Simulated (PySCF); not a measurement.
PySCF input file for Si(Cl)(Br)(OH)(OMe) (CH4BrClO2Si), SMILES CO[Si](O)(Cl)Br, M06-2X/def2-TZVP. Geometry: B3LYP-D3(BJ)/def2-SVP. One conformer was computed; it need not be the lowest.

```python
import numpy as np
from pyscf import gto, scf, dft, lo
from pyscf.data import radii
from pyscf.prop.polarizability import rks as pol

mol = gto.M(
    atom='''
    C    -2.36987289   -0.08470671   -1.40870045
    O    -1.28903626    0.75693226   -1.04415860
    Si    0.18037806    0.26865227   -0.53347557
    O     0.90946065   -0.58523006   -1.73548386
    Cl    1.24359612    1.95037059   -0.03680847
    Br   -0.00408174   -1.02386410    1.28116130
    H    -2.10503029   -0.72469649   -2.26697340
    H    -2.67509727   -0.72830726   -0.56584420
    H    -3.21857911    0.55479226   -1.69039427
    H     1.73098271   -1.04935433   -1.53368934
    ''',
    basis='def2-TZVP',
    charge=0,
    spin=0,
    max_memory=1600,
    verbose=4,
)
mf = dft.RKS(mol, xc='m06-2x').density_fit(auxbasis='def2-universal-jkfit')
mf.grids.level = 4
mf.conv_tol = 1e-10
mf.max_cycle = 100
mf.kernel()
mf.analyze()

# [left out here: the lines that compute and print the populations, bond orders and multipoles]
```

Output:

```
PySCF version 2.14.0

[INPUT] verbose = 4
[INPUT] num. atoms = 10
[INPUT] num. electrons = 92
[INPUT] charge = 0
[INPUT] spin (= nelec alpha-beta = 2S) = 0
[INPUT] symmetry False subgroup None
[INPUT] Mole.unit = angstrom
[INPUT] Symbol           X                Y                Z      unit          X                Y                Z       unit  Magmom
[INPUT]  1 C     -2.369872890000  -0.084706710000  -1.408700450000 AA   -4.478410712132  -0.160072482813  -2.662058042052 Bohr   0.0
[INPUT]  2 O     -1.289036260000   0.756932260000  -1.044158600000 AA   -2.435925496034   1.430394666248  -1.973173784609 Bohr   0.0
[INPUT]  3 Si     0.180378060000   0.268652270000  -0.533475570000 AA    0.340865132280   0.507679213043  -1.008122721446 Bohr   0.0
[INPUT]  4 O      0.909460650000  -0.585230060000  -1.735483860000 AA    1.718631549569  -1.105924533263  -3.279589189003 Bohr   0.0
[INPUT]  5 Cl     1.243596120000   1.950370590000  -0.036808470000 AA    2.350056076372   3.685666256506  -0.069557927364 Bohr   0.0
[INPUT]  6 Br    -0.004081740000  -1.023864100000   1.281161300000 AA   -0.007713370712  -1.934822737774   2.421043978392 Bohr   0.0
[INPUT]  7 H     -2.105030290000  -0.724696490000  -2.266973400000 AA   -3.977930732014  -1.369477889534  -4.283958857674 Bohr   0.0
[INPUT]  8 H     -2.675097270000  -0.728307260000  -0.565844200000 AA   -5.055201196872  -1.376301255932  -1.069290567174 Bohr   0.0
[INPUT]  9 H     -3.218579110000   0.554792260000  -1.690394270000 AA   -6.082233028146   1.048405427428  -3.194382212834 Bohr   0.0
[INPUT] 10 H      1.730982710000  -1.049354330000  -1.533689340000 AA    3.271083248257  -1.982992291326  -2.898252812765 Bohr   0.0

nuclear repulsion = 641.623940998419
number of shells = 91
number of NR pGTOs = 399
number of NR cGTOs = 239
basis = def2-TZVP
ecp = {}


******** <class 'pyscf.df.df_jk.DFRKS'> ********
method = DFRKS
initial guess = minao
damping factor = 0
level_shift factor = 0
DIIS = <class 'pyscf.scf.diis.CDIIS'>
diis_start_cycle = 1
diis_space = 8
diis_damp = 0
SCF conv_tol = 1e-10
SCF conv_tol_grad = None
SCF max_cycles = 100
direct_scf = False
XC library pyscf.dft.libxc version 7.1.2
    S. Lehtola, C. Steigemann, M. J. T. Oliveira, and M. A. L. Marques,  SoftwareX 7, 1–5 (2018)
XC functionals = m06-2x
    Y. Zhao and D. G. Truhlar,  Theor. Chem. Acc. 120, 215 (2008)
    Y. Zhao and D. G. Truhlar,  Theor. Chem. Acc. 120, 215 (2008)
radial grids:
    Treutler-Ahlrichs [JCP 102, 346 (1995); DOI:10.1063/1.469408] (M4) radial grids

becke partition: Becke, JCP 88, 2547 (1988); DOI:10.1063/1.454033
pruning grids: <function nwchem_prune>
grids dens level: 4
symmetrized grids: False
atomic radii adjust function: <function treutler_atomic_radii_adjust>
small_rho_cutoff = 0
Set gradient conv threshold to 1e-05
Initial guess from minao.
tot grids = 235760
******** <class 'pyscf.df.df.DF'> ********
auxbasis = def2-universal-jkfit
init E= -3514.63235370265
  HOMO = -0.364211928839875  LUMO = -0.0385190909122244  gap/eV = 8.86255
cycle= 1 E= -3514.9227973884  delta_E= -0.29  |g|= 0.837  |ddm|= 2.61
  HOMO = -0.315045808614707  LUMO = 0.0110585619260224  gap/eV = 8.87375
cycle= 2 E= -3514.87021013213  delta_E= 0.0526  |g|= 1.03  |ddm|= 0.971
  HOMO = -0.35780996184031  LUMO = 0.0268697270419473  gap/eV = 10.46767
cycle= 3 E= -3515.04959211304  delta_E= -0.179  |g|= 0.0686  |ddm|= 0.541
  HOMO = -0.364719216629026  LUMO = 0.0302241054489594  gap/eV = 10.74696
cycle= 4 E= -3515.05034192785  delta_E= -0.00075  |g|= 0.0274  |ddm|= 0.0639
  HOMO = -0.364775866230601  LUMO = 0.0288719762959344  gap/eV = 10.71170
cycle= 5 E= -3515.0505003942  delta_E= -0.000158  |g|= 0.00838  |ddm|= 0.0261
  HOMO = -0.36444503518647  LUMO = 0.0295003394294447  gap/eV = 10.71980
cycle= 6 E= -3515.05051542821  delta_E= -1.5e-05  |g|= 0.00215  |ddm|= 0.00718
  HOMO = -0.364411614766583  LUMO = 0.029445839058313  gap/eV = 10.71741
cycle= 7 E= -3515.05051627522  delta_E= -8.47e-07  |g|= 0.000752  |ddm|= 0.0017
  HOMO = -0.36443313318388  LUMO = 0.0294216371850653  gap/eV = 10.71733
cycle= 8 E= -3515.05051638191  delta_E= -1.07e-07  |g|= 0.000241  |ddm|= 0.000576
  HOMO = -0.364435381461503  LUMO = 0.0294366076823704  gap/eV = 10.71780
cycle= 9 E= -3515.05051639366  delta_E= -1.17e-08  |g|= 5.52e-05  |ddm|= 0.000189
  HOMO = -0.36443288435882  LUMO = 0.0294352216975684  gap/eV = 10.71770
cycle= 10 E= -3515.05051639452  delta_E= -8.6e-10  |g|= 1.53e-05  |ddm|= 6.43e-05
  HOMO = -0.364434365730155  LUMO = 0.0294345138356364  gap/eV = 10.71772
cycle= 11 E= -3515.05051639459  delta_E= -6.91e-11  |g|= 4.29e-06  |ddm|= 1.67e-05
  HOMO = -0.364434131668409  LUMO = 0.0294347019743064  gap/eV = 10.71772
Extra cycle  E= -3515.05051639459  delta_E= -5.46e-12  |g|= 3.79e-06  |ddm|= 5.53e-06
converged SCF energy = -3515.05051639459
**** SCF Summaries ****
Total Energy =                       -3515.050516394593160
Nuclear Repulsion Energy =             641.623940998418789
[...]
pop of  1 O 4f+3          0.00017
pop of  2 Si 1s           1.99999
pop of  2 Si 2s           1.99968
pop of  2 Si 3s           0.80393
pop of  2 Si 4s           0.00922
pop of  2 Si 5s           0.00044
pop of  2 Si 2px          1.99994
pop of  2 Si 2py          1.99993
pop of  2 Si 2pz          1.99993
pop of  2 Si 3px          0.54920
pop of  2 Si 3py          0.58047
pop of  2 Si 3pz          0.57681
pop of  2 Si 4px          0.00953
pop of  2 Si 4py          0.01377
pop of  2 Si 4pz          0.01336
pop of  2 Si 5px          0.00239
pop of  2 Si 5py          0.00129
pop of  2 Si 5pz          0.00166
pop of  2 Si 6px          0.00016
pop of  2 Si 6py          0.00006
pop of  2 Si 6pz          0.00008
pop of  2 Si 3dxy         0.01560
pop of  2 Si 3dyz         0.01655
pop of  2 Si 3dz^2        0.01596
pop of  2 Si 3dxz         0.01893
pop of  2 Si 3dx2-y2      0.01859
pop of  2 Si 4dxy         0.00384
pop of  2 Si 4dyz         0.00407
pop of  2 Si 4dz^2        0.00322
pop of  2 Si 4dxz         0.00321
pop of  2 Si 4dx2-y2      0.00282
pop of  2 Si 4f-3         0.00159
pop of  2 Si 4f-2         0.00187
pop of  2 Si 4f-1         0.00154
pop of  2 Si 4f+0         0.00112
pop of  2 Si 4f+1         0.00107
pop of  2 Si 4f+2         0.00173
pop of  2 Si 4f+3         0.00125
pop of  3 O 1s            1.99998
pop of  3 O 2s            1.63290
pop of  3 O 3s            0.00326
pop of  3 O 4s            0.00109
pop of  3 O 5s            0.00012
pop of  3 O 2px           1.56697
pop of  3 O 2py           1.73907
pop of  3 O 2pz           1.77739
pop of  3 O 3px           0.00432
pop of  3 O 3py           0.00528
pop of  3 O 3pz           0.00370
pop of  3 O 4px           0.00087
pop of  3 O 4py           0.00103
pop of  3 O 4pz           0.00170
pop of  3 O 3dxy          0.00176
pop of  3 O 3dyz          0.00369
pop of  3 O 3dz^2         0.00351
pop of  3 O 3dxz          0.00347
pop of  3 O 3dx2-y2       0.00090
pop of  3 O 4dxy          0.00018
pop of  3 O 4dyz          0.00043
pop of  3 O 4dz^2         0.00040
pop of  3 O 4dxz          0.00035
pop of  3 O 4dx2-y2       0.00011
pop of  3 O 4f-3          0.00043
pop of  3 O 4f-2          0.00029
pop of  3 O 4f-1          0.00016
pop of  3 O 4f+0          0.00004
pop of  3 O 4f+1          0.00014
pop of  3 O 4f+2          0.00007
pop of  3 O 4f+3          0.00020
pop of  4 Cl 1s           1.99999
pop of  4 Cl 2s           1.99975
pop of  4 Cl 3s           1.85322
pop of  4 Cl 4s           0.00188
pop of  4 Cl 5s           0.00025
pop of  4 Cl 2px          1.99998
pop of  4 Cl 2py          1.99997
pop of  4 Cl 2pz          1.99998
pop of  4 Cl 3px          1.82220
pop of  4 Cl 3py          1.66532
pop of  4 Cl 3pz          1.90617
pop of  4 Cl 4px          0.00168
pop of  4 Cl 4py          0.00214
pop of  4 Cl 4pz          0.00148
pop of  4 Cl 5px          0.00025
pop of  4 Cl 5py          0.00056
pop of  4 Cl 5pz          0.00013
pop of  4 Cl 6px          0.00014
pop of  4 Cl 6py          0.00020
pop of  4 Cl 6pz          0.00012
pop of  4 Cl 3dxy         0.00927
pop of  4 Cl 3dyz         0.00426
pop of  4 Cl 3dz^2        0.00330
pop of  4 Cl 3dxz         0.00180
pop of  4 Cl 3dx2-y2      0.00486
pop of  4 Cl 4dxy         0.00045
pop of  4 Cl 4dyz         0.00037
pop of  4 Cl 4dz^2        0.00021
pop of  4 Cl 4dxz         0.00018
pop of  4 Cl 4dx2-y2      0.00049
pop of  4 Cl 4f-3         0.00037
pop of  4 Cl 4f-2         0.00037
pop of  4 Cl 4f-1         0.00030
pop of  4 Cl 4f+0         0.00023
pop of  4 Cl 4f+1         0.00012
pop of  4 Cl 4f+2         0.00015
pop of  4 Cl 4f+3         0.00070
pop of  5 Br 1s           1.99997
pop of  5 Br 2s           1.99918
pop of  5 Br 3s           1.99858
pop of  5 Br 4s           1.90343
pop of  5 Br 5s           0.00256
pop of  5 Br 6s           0.00268
pop of  5 Br 2px          1.99998
pop of  5 Br 2py          1.99998
pop of  5 Br 2pz          1.99998
pop of  5 Br 3px          1.99985
pop of  5 Br 3py          1.99983
pop of  5 Br 3pz          1.99981
pop of  5 Br 4px          1.92203
pop of  5 Br 4py          1.78010
pop of  5 Br 4pz          1.64648
pop of  5 Br 5px          0.00143
pop of  5 Br 5py          0.00174
pop of  5 Br 5pz          0.00174
pop of  5 Br 6px          0.00039
pop of  5 Br 6py          0.00076
pop of  5 Br 6pz          0.00113
pop of  5 Br 3dxy         1.99997
pop of  5 Br 3dyz         1.99997
pop of  5 Br 3dz^2        1.99997
pop of  5 Br 3dxz         1.99997
pop of  5 Br 3dx2-y2      1.99997
pop of  5 Br 4dxy         0.00131
pop of  5 Br 4dyz         0.00812
pop of  5 Br 4dz^2        0.00489
pop of  5 Br 4dxz         0.00271
pop of  5 Br 4dx2-y2      0.00165
pop of  5 Br 5dxy         0.00034
pop of  5 Br 5dyz         0.00036
pop of  5 Br 5dz^2        0.00053
pop of  5 Br 5dxz         0.00047
pop of  5 Br 5dx2-y2      0.00020
pop of  5 Br 6dxy         0.00003
pop of  5 Br 6dyz         0.00011
pop of  5 Br 6dz^2        0.00007
pop of  5 Br 6dxz         0.00003
pop of  5 Br 6dx2-y2      0.00003
pop of  5 Br 4f-3         0.00008
pop of  5 Br 4f-2         0.00034
pop of  5 Br 4f-1         0.00104
pop of  5 Br 4f+0         0.00037
pop of  5 Br 4f+1         0.00021
pop of  5 Br 4f+2         0.00052
pop of  5 Br 4f+3         0.00008
pop of  6 H 1s            0.87867
pop of  6 H 2s            0.00470
pop of  6 H 3s            0.00272
pop of  6 H 2px           0.00019
pop of  6 H 2py           0.00033
pop of  6 H 2pz           0.00063
pop of  7 H 1s            0.88137
pop of  7 H 2s            0.00450
pop of  7 H 3s            0.00268
pop of  7 H 2px           0.00018
pop of  7 H 2py           0.00035
pop of  7 H 2pz           0.00063
pop of  8 H 1s            0.86254
pop of  8 H 2s            0.00529
pop of  8 H 3s            0.00279
pop of  8 H 2px           0.00050
pop of  8 H 2py           0.00039
pop of  8 H 2pz           0.00010
pop of  9 H 1s            0.61444
pop of  9 H 2s            0.00764
pop of  9 H 3s            0.00579
pop of  9 H 2px           0.00095
pop of  9 H 2py           0.00129
pop of  9 H 2pz           0.00136
 [note: PySCF takes these on meta-Lowdin orbitals]
 ** Mulliken atomic charges  **
charge of    0C =     -0.10172
charge of    1O =     -0.62179
charge of    2Si =      1.32519
charge of    3O =     -0.75381
charge of    4Cl =     -0.28285
charge of    5Br =     -0.28499
charge of    6H =      0.11275
charge of    7H =      0.11028
charge of    8H =      0.12839
charge of    9H =      0.36853
Dipole moment(X, Y, Z, Debye): -0.21611, -1.57536, -0.75900
Mulliken charges [-0.255  -0.3394  0.7293 -0.5209 -0.1829 -0.2242  0.1514  0.1469  0.1476
  0.3473] spin [0. 0. 0. 0. 0. 0. 0. 0. 0. 0.]
lowdin charges [-0.3458  0.0812 -0.6202 -0.0964  0.265   0.1893  0.1124  0.1087  0.1152
  0.1906] spin [0. 0. 0. 0. 0. 0. 0. 0. 0. 0.]
meta_lowdin charges [-0.1017 -0.6218  1.3252 -0.7538 -0.2828 -0.285   0.1128  0.1103  0.1284
  0.3685] spin [0. 0. 0. 0. 0. 0. 0. 0. 0. 0.]
IAO charges [-0.1861 -0.6589  1.4171 -0.805  -0.3077 -0.2824  0.1402  0.1371  0.1588
  0.387 ] spin [0. 0. 0. 0. 0. 0. 0. 0. 0. 0.]
bond order C1-O2: Mayer 0.893, Wiberg (Lowdin) 1.479
bond order C1-Si3: Mayer 0.044, Wiberg (Lowdin) 0.195
bond order O2-Si3: Mayer 1.252, Wiberg (Lowdin) 1.601
bond order Si3-O4: Mayer 1.226, Wiberg (Lowdin) 1.694
bond order Si3-Cl5: Mayer 1.232, Wiberg (Lowdin) 1.823
bond order Si3-Br6: Mayer 1.119, Wiberg (Lowdin) 1.699
bond order C1-H7: Mayer 0.969, Wiberg (Lowdin) 0.939
bond order C1-H8: Mayer 0.967, Wiberg (Lowdin) 0.937
bond order C1-H9: Mayer 0.970, Wiberg (Lowdin) 0.939
bond order Si3-H10: Mayer 0.032, Wiberg (Lowdin) 0.108
bond order O4-H10: Mayer 0.857, Wiberg (Lowdin) 1.007
dipole / D [-0.2161 -1.5754 -0.759 ] traceless quadrupole (Buckingham) / D A [[ 8.9523 -1.9508  1.2035]
 [-1.9508 -4.4285  2.5751]
 [ 1.2035  2.5751 -4.5238]]
ESP charges [-0.2875 -0.118   0.1897 -0.4726 -0.0662 -0.0888  0.1633  0.1277  0.1378
  0.4144]
Isotropic polarizability 71.0006062685
Polarizability anisotropy 1.75201549273
 [note: both in bohr^3. PySCF forms this anisotropy from the diagonal elements alone (xx 70.35, yy 72.17, zz 70.48), so it depends on the orientation. The off-diagonal elements here (xy 5.95, xz 3.16, yz -5.03) make the true, rotation-invariant anisotropy much larger.]
```

The calculation finished and met its thresholds.

Cost: roughly 7 core-minutes.
